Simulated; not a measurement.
Results of a calculation; reference values are marked as such.
Species: Fr XIII. Configuration: [Xe] 4f14 5d7. Level of theory: non-relativistic Kohn-Sham, LDA (Slater exchange, Perdew-Wang correlation), spin-unpolarised, spherical densities, point nucleus; relativity is left out, which matters for an element this heavy (a radial shooting solver on a logarithmic mesh with Libxc functionals).

Unscreened Slater integrals over Kohn-Sham orbitals (hartree).

F0(5d,5d): 0.94687
F2(5d,5d): 0.50738
F4(5d,5d): 0.34762
F0(5d,5p): 0.99284
F2(5d,5p): 0.52999
G1(5d,5p): 0.67081
G3(5d,5p): 0.42563
F0(5d,5s): 1.0109
G2(5d,5s): 0.51694
F0(5d,4f): 1.1945
F2(5d,4f): 0.32505
F4(5d,4f): 0.15861
G1(5d,4f): 0.093871
G3(5d,4f): 0.098146
G5(5d,4f): 0.081852
F0(5p,5p): 1.0482
F2(5p,5p): 0.56927
F0(5p,5s): 1.0703
G1(5p,5s): 0.74546
F0(5p,4f): 1.2983
F2(5p,4f): 0.38919
G2(5p,4f): 0.11657
G4(5p,4f): 0.10786
F0(5s,5s): 1.0943
F0(5s,4f): 1.3442
G3(5s,4f): 0.12355
F0(4f,4f): 2.3434
F2(4f,4f): 1.2028
F4(4f,4f): 0.77519
F6(4f,4f): 0.56397

Derived for the open shells (J is the average intra-shell exchange parameter used in DFT+U). 5d: Racah B = F2/49 - 5 F4/441 = 0.006414 hartree, C = 35 F4/441 = 0.02759 hartree, C/B = 4.30, F4/F2 = 0.685, J = (F2 + F4)/14 = 0.06107 hartree.

Run time: the run behind this took 0.16 s of wall time on one thread (processor not recorded).
